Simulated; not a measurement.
Reactions of CH7N2OY, SMILES `C[O][Y]([NH2])[NH2]`.

Gas-phase electronic energies from the program, PBE0-D4/def2-TZVP geometries. CBS: MP2 limit from def2 TZ/QZ plus the TZ coupled-cluster correction, frozen cores. This one scheme is used for every species. Functionals use def2-TZVPP. def2 core potentials past Kr. For Y outer-core shells are correlated without core-valence functions, which leaves a few kJ/mol of doubt a bond. One conformer a species, not always the lowest.

```
                                                                                 reaction  CCSD/CBS(def2) (kJ/mol)  r2SCAN-D4 (kJ/mol)
                      `C[O][Y]([NH2])[NH2]` + `COB(O)O` → `C[O][Y]([NH2])[O]C` + `NB(O)O`                      -44                 -45
                  `C[O][Y]([NH2])[NH2]` + `COB(N)O` → `[NH2][Y]([NH2])[NH2]` + `COB(O)OC`                       48                  49
                             `C[O][Y]([NH2])[NH2]` + NH₃ → `[NH2][Y]([NH2])[NH2]` + CH₃OH                       83                  84
                               `C[O][Y]([NH2])[NH2]` + H–F → `[NH2][Y]([NH2])[F]` + CH₃OH                      -55                 -62
                                 `C[O][Y]([NH2])[NH2]` + HCl → `C[O][Y]([NH2])[Cl]` + NH₃                     -151                -153
                             `C[O][Y]([NH2])[NH2]` + CH₄ → `[CH3][Y]([NH2])[NH2]` + CH₃OH                      205                 209
`C[O][Y]([NH2])[NH2]` + `C[O][Al]([F])[Cl]` → `[NH2][Y]([NH2])[Cl]` + `C[O][Al]([F])[O]C`                      -32                 -31
```

Problem. Give the CCSD(T)/CBS values in the same order. (An estimate is asked.)

Solution. The program gave: -44, 48, 84, -53, -149, 206, -29 kJ/mol.

Largest T1 diagnostic: 0.014, for `C[O][Y]([NH2])[O]C`.

Wall-clock times of runs on species here (2 to 14 atoms): PBE0-D4/def2-TZVPP single point (18 runs), 0.15 to 19 s each on 2 to 4 threads, plus one NVIDIA H100 GPU for one of the runs; CCSD(T)/def2-TZVPP single point (18 runs), 0.25 s to 13 min each on 2 to 4 threads, plus one NVIDIA H100 GPU for 2 of the runs. They ran on various AMD EPYC, Arm Neoverse and Intel Xeon processors (where recorded). Some hosts and some GPUs were shared with other jobs. The program was a development build.
